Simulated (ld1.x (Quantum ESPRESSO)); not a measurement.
# Wu–Cohen PAW dataset for nitrogen (N), scalar-relativistic all-electron reference.

N, PAW, made with ld1.x (Quantum ESPRESSO) 7.5 (Wu–Cohen, scalar-relativistic). Core none, reference 1s2 2s2 2p2.5 (charge +0.5). Waves: 1s (bound): rc 0.35 bohr; 2s (bound): rc 0.35 bohr; 2p (bound): rcut 1.15, rcutus 1.50 bohr; 2p channel at 0.65 Ry: rcut 1.15, rcutus 1.50 bohr; 3d channel at 0.05 Ry: rcut 0.80, rcutus 1.10 bohr; 3d channel at 1.6 Ry: rcut 0.80, rcutus 1.10 bohr. Local part: all-electron potential smoothed inside 1.10 bohr (lloc = -1). Core correction: none. Augmentation charge: PSQ, inside the norm-conserving radii.

Problem. Does this generation succeed?

Solution. No. ld1.x (Quantum ESPRESSO) 7.5 stopped with "invmat: error in DGETRF": a PAW channel has rcut = rcutus, so it is not pseudised and its block of the matrix B = ⟨φ|χ⟩ is zero.

The run behind this lasted 0.05 s of wall time on one thread (processor not recorded).
